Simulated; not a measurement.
Reactions of `B[C](F)(Cl)[GeH3]`.

Computed with an electronic-structure code on PBE0-D4/def2-TZVP structures; ΔE is electronic, products minus reactants. CBS: MP2 limit from def2 TZ/QZ plus the TZ coupled-cluster correction, frozen cores. This one scheme is used for every species. Elements past krypton have def2 core potentials. For Ge, Te outer-core shells are correlated without core-valence functions, which leaves a few kJ/mol of doubt a bond. Scalar relativity is left out up to krypton. One conformer a species, not always the lowest. Close contacts that the SMILES don't draw, and that count in the energies: Cl···B 2.11 Å in `B[C](F)(Cl)[GeH3]`; Cl···B 2.08 Å in `BC(C)(F)Cl`; Cl···B 2.15 Å in `BC(F)Cl`.

Question: Order these by ΔE at CCSD(T)/CBS, lowest first. (Best estimate.)
A. `B[C](F)(Cl)[GeH3]` + `CC(N)F` → `N[CH](F)[GeH3]` + `BC(C)(F)Cl`
B. `B[C](F)(Cl)[GeH3]` + `C[SiH2]O` → `C[SiH2][O][GeH3]` + `BC(F)Cl`
C. `B[C](F)(Cl)[GeH3]` + `C[SiH2]F` → `F[SiH2][CH2][GeH3]` + `BC(F)Cl`
D. `B[C](F)(Cl)[GeH3]` + `CO[SiH](Cl)Cl` → `Cl[SiH](Cl)[O][GeH3]` + `BC(C)(F)Cl`
E. `B[C](F)(Cl)[GeH3]` + `C[Te]C` → `B[Te]C` + `C[C](F)(Cl)[GeH3]`
F. `B[C](F)(Cl)[GeH3]` + `C[Si](O)(F)F` → `B[Si](O)(F)F` + `C[C](F)(Cl)[GeH3]`
G. `B[C](F)(Cl)[GeH3]` + `NC=O` → `O=C[NH][GeH3]` + `BC(F)Cl`

Answer: D (-141.0 kJ/mol), E (-81.9 kJ/mol), B (-57.1 kJ/mol), G (-37.1 kJ/mol), C (-13.3 kJ/mol), A (+6.4 kJ/mol), F (+79.7 kJ/mol).

Largest T1 diagnostic: 0.016, for `NC=O`.

Wall times of runs on species here (6 to 12 atoms): PBE0-D4/def2-TZVP relaxation (18 runs), 1.9 to 43 s each on 2 to 4 threads, plus one NVIDIA H100 GPU for one of the runs; PBE0-D4/def2-TZVP vibrational analysis (15 runs), 7 s to 3.5 min each on 2 to 4 threads. They ran on various AMD EPYC, Arm Neoverse and Intel Xeon processors (where recorded). Some hosts and some GPUs were shared, so the times are rough. The program was a development build.
